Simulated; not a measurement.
Correlation energies from several functionals, in hartree. Species: Ge3+ [Ar] 3d10 4s1; Lr+ [Rn] 5f14 7s2; Si4+ [Ne]; Rf3+ [Rn] 5f14 7s1. All-electron calculation, non-relativistic Kohn-Sham, exchange-only B88, spin-polarised, spherical densities, point nucleus. Program: a radial shooting solver on a logarithmic mesh with Libxc functionals. Every spin shell is full or empty, so the densities are truly spherical. Functionals are evaluated on that one density, not self-consistently.

| functional | Ge3+ | Lr+ | Si4+ | Rf3+ |
|---|---|---|---|---|
| PW92 | -2.7106 | -11.047 | -0.87674 | -11.072 |
| PZ | -2.7061 | -11.062 | -0.87408 | -11.086 |
| Wigner | -1.5359 | -5.5399 | -0.53531 | -5.4866 |
| Chachiyo | -2.6713 | -10.937 | -0.86195 | -10.963 |
| PBE | -1.4249 | -6.6537 | -0.38950 | -6.6642 |
| PBEsol | -1.6304 | -7.4056 | -0.45956 | -7.4137 |
| LYP | -1.4359 | -5.6804 | -0.42900 | -5.6721 |
| P86 | -1.6156 | -7.4496 | -0.44392 | -7.4543 |
| OP (B88) | -1.3919 | -5.5950 | -0.43393 | -5.5961 |
| revTPSS | -1.4461 | -6.6994 | -0.40172 | -6.7032 |
| SCAN | -1.4305 | -6.7291 | -0.37843 | -6.7314 |
| r2SCAN | -1.4395 | -6.7336 | -0.38200 | -6.7328 |
| B95 | -1.7244 | -8.3345 | -0.46950 | -8.3668 |

Time and hardware: 4 timed runs behind this took 0.1 to 0.33 s of wall time each, on one thread of Intel Xeon Platinum 8375C. The hosts were shared with other jobs, which can slow a run.
